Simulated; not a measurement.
All-electron atom: the bohrium ion Bh2+ in [Rn] 5f14 6d4 7s1.

Calculated with a radial shooting solver on a logarithmic mesh with Libxc functionals: scalar-relativistic Kohn-Sham, SCAN, spin-polarised, spherical densities, finite nucleus; open shells are filled with parallel spins first (spin-orbit coupling, left out, can overturn this in heavy ions); meta-GGA in the generalised Kohn-Sham scheme; Fermi nuclear charge, rms radius 5.97 fm (estimated from 0.836 A^(1/3) + 0.57 fm).

Energy parts (eV):
| part | energy |
|---|---|
| total | -1128867.46 |
| kinetic | 1439901.99 |
| electron-nucleus | -2958048.39 |
| Hartree | 406311.79 |
| exchange-correlation | -17032.84 |

Orbitals (lengths in bohr, moments of r in powers of bohr; <r^-3> diverges for s and p1/2):
| orbital | occ. | eigenvalue (eV) | <r^-3> | <r> | <r^2> | <1/r> |
|---|---|---|---|---|---|---|
| 1s up | 1 | -170048.8 | - | 0.01069 | 0.0001649 | 166.9 |
| 1s down | 1 | -170048.7 | - | 0.01069 | 0.0001649 | 166.9 |
| 2s up | 1 | -33912.56 | - | 0.04481 | 0.002410 | 39.45 |
| 2s down | 1 | -33912.48 | - | 0.04481 | 0.002410 | 39.45 |
| 2p up | 3 | -26281.57 | 93320 | 0.04411 | 0.002396 | 29.47 |
| 2p down | 3 | -26281.47 | 93320 | 0.04411 | 0.002396 | 29.47 |
| 3s up | 1 | -8997.614 | - | 0.1164 | 0.01557 | 14.22 |
| 3s down | 1 | -8997.584 | - | 0.1164 | 0.01557 | 14.22 |
| 3p up | 3 | -6941.335 | 24100 | 0.1246 | 0.01807 | 11.51 |
| 3p down | 3 | -6941.297 | 24100 | 0.1246 | 0.01807 | 11.51 |
| 3d up | 5 | -5563.816 | 2255 | 0.1146 | 0.01534 | 10.43 |
| 3d down | 5 | -5563.740 | 2255 | 0.1146 | 0.01534 | 10.43 |
| 4s up | 1 | -2519.960 | - | 0.2489 | 0.06989 | 6.223 |
| 4s down | 1 | -2519.837 | - | 0.2489 | 0.06990 | 6.223 |
| 4p up | 3 | -1851.936 | 6848 | 0.2754 | 0.08612 | 5.198 |
| 4p down | 3 | -1851.844 | 6848 | 0.2754 | 0.08611 | 5.198 |
| 4d up | 5 | -1324.671 | 601.3 | 0.2846 | 0.09301 | 4.664 |
| 4d down | 5 | -1324.552 | 601.2 | 0.2846 | 0.09301 | 4.664 |
| 4f up | 7 | -817.7459 | 140.2 | 0.2721 | 0.08555 | 4.311 |
| 4f down | 7 | -817.6193 | 140.2 | 0.2721 | 0.08554 | 4.312 |
| 5s up | 1 | -632.7392 | - | 0.4975 | 0.2765 | 2.913 |
| 5s down | 1 | -632.4322 | - | 0.4976 | 0.2766 | 2.912 |
| 5p up | 3 | -414.8047 | 1863 | 0.5690 | 0.3631 | 2.431 |
| 5p down | 3 | -414.6096 | 1861 | 0.5692 | 0.3632 | 2.430 |
| 5d up | 5 | -227.0833 | 142.4 | 0.6476 | 0.4754 | 2.067 |
| 5d down | 5 | -226.8954 | 142.4 | 0.6473 | 0.4747 | 2.067 |
| 6s up | 1 | -115.9575 | - | 1.059 | 1.250 | 1.270 |
| 6s down | 1 | -114.7114 | - | 1.054 | 1.240 | 1.278 |
| 6p up | 3 | -63.1646 | 309.2 | 1.333 | 1.992 | 0.9709 |
| 6p down | 3 | -61.1459 | 317.4 | 1.321 | 1.953 | 0.9809 |
| 5f up | 7 | -55.4110 | 21.54 | 0.8315 | 0.8168 | 1.574 |
| 5f down | 7 | -54.8100 | 21.79 | 0.8246 | 0.8006 | 1.584 |
| 7s up | 1 | -24.0710 | - | 2.555 | 7.256 | 0.4935 |
| 6d up | 4 | -22.9891 | 12.34 | 1.961 | 4.400 | 0.6446 |

The highest occupied level is 6d up at -22.989 eV. Spin moment in Bohr magnetons: 5.

Empty levels of this run are not shown, since the potential may be unsettled where no density lies.

Time and hardware: the run behind this took 0.3 s (wall time) on one thread (processor not recorded).
